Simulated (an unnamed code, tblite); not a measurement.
Removing and adding an electron: cis-WO2(fmdMe)2 (C₆H₁₄N₄O₂W). The state is a singlet with charge 0. Geometry: PBE-D4/def2-SVP. The unnamed code, gas phase; energy differences of separate SCF runs; the oxidised species was run as a doublet alone; the reduced species was run as a doublet alone.

```xyz
27

W     1.263   -0.618   -0.260
O     1.582   -1.888   -1.399
O     2.777   -0.247    0.503
N    -1.075   -1.056   -0.211
C    -2.339   -0.926   -0.874
C    -0.912   -1.546    0.988
N     0.371   -1.515    1.408
C     0.830   -2.000    2.688
H    -2.565    0.144   -1.086
H    -3.180   -1.338   -0.271
H    -2.329   -1.451   -1.853
H    -1.732   -1.945    1.633
H     1.355   -2.976    2.595
H    -0.021   -2.132    3.391
H     1.545   -1.282    3.139
N     0.914    0.887   -1.672
C     1.132    1.041   -3.091
C     0.353    1.820   -0.873
N     0.272    1.449    0.376
C    -0.325    2.228    1.420
H     2.202    1.238   -3.324
H     0.531    1.884   -3.495
H     0.841    0.117   -3.629
H    -0.009    2.797   -1.275
H    -1.201    1.697    1.857
H    -0.675    3.224    1.063
H     0.394    2.394    2.251
```

In the def2 sets W takes a core potential; there is no spin–orbit coupling. The xTB rows come from tblite. Single mean-field runs in def2-TZVP are fitted with def2-universal-jkfit.

```tsv
level	−HOMO (eV)	vertical IE (eV)	−LUMO (eV)	vertical EA (eV)	HOMO–LUMO gap (eV)	IE − EA (eV)	remarks
GFN1-xTB	10.38	12.78	7.20	4.77	3.18	8.02	–
GFN2-xTB	9.54	12.21	6.69	4.24	2.85	7.97	–
PBE-D4/def2-TZVP	5.24	7.53	2.23	-0.04	3.01	7.57	HOMO above zero (-1 doublet)
PBE0-D4/def2-TZVP	6.40	7.88	1.37	-0.09	5.04	7.98	HOMO above zero (-1 doublet)
BHLYP-D4/def2-TZVP	7.51	7.98	0.37	-0.16	7.14	8.15	HOMO above zero (-1 doublet), spin-contaminated (⟨S²⟩ 0.83) (+1 doublet)
```

Relaxing the oxidised species (PBE-D4/def2-SVP) changes its energy by -0.13 eV at PBE-D4/def2-TZVP, so the adiabatic ionisation energy to this nearest minimum is 7.40 eV. At PBE0-D4/def2-TZVP it is 7.73 eV.     A HOMO above zero means that the electron is unbound at that level or that self-interaction error raises the level; the energy of removing that electron tells which. Raw xTB energy differences between charge states are shifted by several eV; the methods need an empirical correction for them. Sets without diffuse functions give affinities that are too small. A negative affinity means that the extra electron isn't bound; its size then hangs on the basis.

Wall times with 27 atoms in the input: PBE-D4/def2-TZVP single point in the unnamed code (4 runs), 8.5 to 14 s each on one NVIDIA H100 GPU, with 2 threads; PBE0-D4/def2-TZVP single point in the unnamed code (3 runs), 12 to 14 s each on one NVIDIA H100 GPU, with 2 threads; BHLYP-D4/def2-TZVP single point in the unnamed code (3 runs), 14 to 16 s each on one NVIDIA H100 GPU, with 2 threads. They ran on 2 threads of AMD EPYC 7R13, plus one NVIDIA H100 GPU. Each time covers all that its run computed. The hosts and some GPUs were shared, and the unnamed code was a development build.
